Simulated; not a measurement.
Species: Bh. Configuration: [Rn] 5f14 6d5 7s2.

Calculated with a radial shooting solver on a logarithmic mesh with Libxc functionals: scalar-relativistic Kohn-Sham, PBE, spin-polarised, spherical densities, finite nucleus; open shells are filled with parallel spins first (spin-orbit coupling, left out, can overturn this in heavy ions); Fermi nuclear charge, rms radius 5.97 fm (estimated from 0.836 A^(1/3) + 0.57 fm).

Energy parts (hartree):
| part | energy |
|---|---|
| total | -41479.9261 |
| kinetic | 52902.8148 |
| electron-nucleus | -108762.2799 |
| Hartree | 15004.8620 |
| exchange-correlation | -625.3229 |

Orbitals (lengths in bohr, moments of r in powers of bohr):
\begin{tabular}{lrrrr}
orbital & occ. & eigenvalue (hartree) & <r^4> & <1/r> \\ \hline
1s up & 1 & -6242.371 & 8.308e-08 & 166.8 \\
1s down & 1 & -6242.371 & 8.308e-08 & 166.8 \\
2s up & 1 & -1242.727 & 0.00001044 & 39.42 \\
2s down & 1 & -1242.723 & 0.00001044 & 39.42 \\
2p up & 3 & -963.2115 & 0.00001160 & 29.47 \\
2p down & 3 & -963.2079 & 0.00001160 & 29.47 \\
3s up & 1 & -328.5180 & 0.0003689 & 14.21 \\
3s down & 1 & -328.5168 & 0.0003689 & 14.21 \\
3p up & 3 & -253.3764 & 0.0005119 & 11.50 \\
3p down & 3 & -253.3752 & 0.0005119 & 11.50 \\
3d up & 5 & -203.1468 & 0.0004075 & 10.43 \\
3d down & 5 & -203.1442 & 0.0004075 & 10.43 \\
4s up & 1 & -91.13753 & 0.006968 & 6.228 \\
4s down & 1 & -91.13445 & 0.006968 & 6.228 \\
4p up & 3 & -66.76754 & 0.01076 & 5.191 \\
4p down & 3 & -66.76480 & 0.01076 & 5.191 \\
4d up & 5 & -47.62811 & 0.01311 & 4.662 \\
4d down & 5 & -47.62480 & 0.01311 & 4.662 \\
4f up & 7 & -29.17886 & 0.01239 & 4.313 \\
4f down & 7 & -29.17574 & 0.01239 & 4.313 \\
5s up & 1 & -22.32376 & 0.1056 & 2.926 \\
5s down & 1 & -22.31611 & 0.1056 & 2.926 \\
5p up & 3 & -14.33791 & 0.1872 & 2.433 \\
5p down & 3 & -14.33148 & 0.1871 & 2.433 \\
5d up & 5 & -7.54281 & 0.3381 & 2.063 \\
5d down & 5 & -7.53665 & 0.3368 & 2.063 \\
5f up & 7 & -1.32296 & 1.239 & 1.571 \\
5f down & 7 & -1.30516 & 1.174 & 1.580 \\
6s up & 1 & -3.58347 & 2.198 & 1.277 \\
6s down & 1 & -3.54659 & 2.136 & 1.286 \\
6p up & 3 & -1.62640 & 6.030 & 0.9730 \\
6p down & 3 & -1.55256 & 5.802 & 0.9857 \\
6d up & 5 & -0.19467 & 61.13 & 0.5951 \\
6d down & 0 & -0.09848 & 103.0 & 0.5728 \\
7s up & 1 & -0.29414 & 128.9 & 0.4468 \\
7s down & 1 & -0.21406 & 178.3 & 0.4200 \\
\end{tabular}

The highest occupied level is 6d up at -5.297 eV. The density falls to 0.001 e/bohr^3 at r = 4.69 bohr. The electron density at the nucleus is 2.567e+07 e/bohr^3 (large components only).

The run behind this took 0.46 s of wall time on one thread (processor not recorded).
